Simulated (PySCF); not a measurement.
**Stretching AtF**

Set-up: basis At cc-pVTZ-PP with ECP60, F cc-pVTZ; scalar-relativistic core potentials; PySCF 2.14. Energies in eV from At + F in their ground configurations at the same level. State: ¹Σ⁺ (singlet), closed shell.

All columns are PBE0. A positive dipole means At(−)F(+).

```json
{"R (Å)": "1.733", "E (eV)": "-1.336", "μ (D)": "-1.18", "Mulliken charge on At (basis-dependent)": "0.30", "HOMO (eV)": "-7.14", "LUMO (eV)": "-1.90", "Mayer bond order": "0.99", "⟨S²⟩": "0.00"}
{"R (Å)": "1.813", "E (eV)": "-2.140", "μ (D)": "-1.60", "Mulliken charge on At (basis-dependent)": "0.33", "HOMO (eV)": "-7.32", "LUMO (eV)": "-2.40", "Mayer bond order": "0.96", "⟨S²⟩": "0.00"}
{"R (Å)": "1.894", "E (eV)": "-2.567", "μ (D)": "-1.98", "Mulliken charge on At (basis-dependent)": "0.36", "HOMO (eV)": "-7.49", "LUMO (eV)": "-2.90", "Mayer bond order": "0.94", "⟨S²⟩": "0.00"}
{"R (Å)": "1.955", "E (eV)": "-2.712", "μ (D)": "-2.25", "Mulliken charge on At (basis-dependent)": "0.38", "HOMO (eV)": "-7.61", "LUMO (eV)": "-3.26", "Mayer bond order": "0.92", "⟨S²⟩": "0.00"}
{"R (Å)": "2.015", "E (eV)": "-2.747", "μ (D)": "-2.50", "Mulliken charge on At (basis-dependent)": "0.39", "HOMO (eV)": "-7.72", "LUMO (eV)": "-3.60", "Mayer bond order": "0.91", "⟨S²⟩": "0.00"}
{"R (Å)": "2.075", "E (eV)": "-2.701", "μ (D)": "-2.73", "Mulliken charge on At (basis-dependent)": "0.40", "HOMO (eV)": "-7.82", "LUMO (eV)": "-3.92", "Mayer bond order": "0.90", "⟨S²⟩": "0.00"}
{"R (Å)": "2.156", "E (eV)": "-2.550", "μ (D)": "-3.01", "Mulliken charge on At (basis-dependent)": "0.40", "HOMO (eV)": "-7.95", "LUMO (eV)": "-4.33", "Mayer bond order": "0.90", "⟨S²⟩": "0.00"}
{"R (Å)": "2.257", "E (eV)": "-2.269", "μ (D)": "-3.33", "Mulliken charge on At (basis-dependent)": "0.40", "HOMO (eV)": "-8.10", "LUMO (eV)": "-4.79", "Mayer bond order": "0.89", "⟨S²⟩": "0.00"}
{"R (Å)": "2.378", "E (eV)": "-1.863", "μ (D)": "-3.67", "Mulliken charge on At (basis-dependent)": "0.39", "HOMO (eV)": "-8.25", "LUMO (eV)": "-5.27", "Mayer bond order": "0.89", "⟨S²⟩": "0.00"}
{"R (Å)": "2.539", "E (eV)": "-1.289", "μ (D)": "-4.05", "Mulliken charge on At (basis-dependent)": "0.38", "HOMO (eV)": "-8.42", "LUMO (eV)": "-5.81", "Mayer bond order": "0.89", "⟨S²⟩": "0.00"}
```

A fit through these points gives, at Re = 2.008 Å, μ = -2.47 D and dμ/dR = -4.00 D/Å; the reduced mass is 17.42 u.

**Question.** How strong is the fundamental in the double-harmonic approximation, I = 42.26·(dμ/dR)²/μred km/mol?

**Answer.** I = 42.26·(-4.00)²/17.42 = 38.8 km/mol at PBE0.

These are scalar-relativistic numbers at best; spin–orbit coupling would shift them, the dissociation energy most.
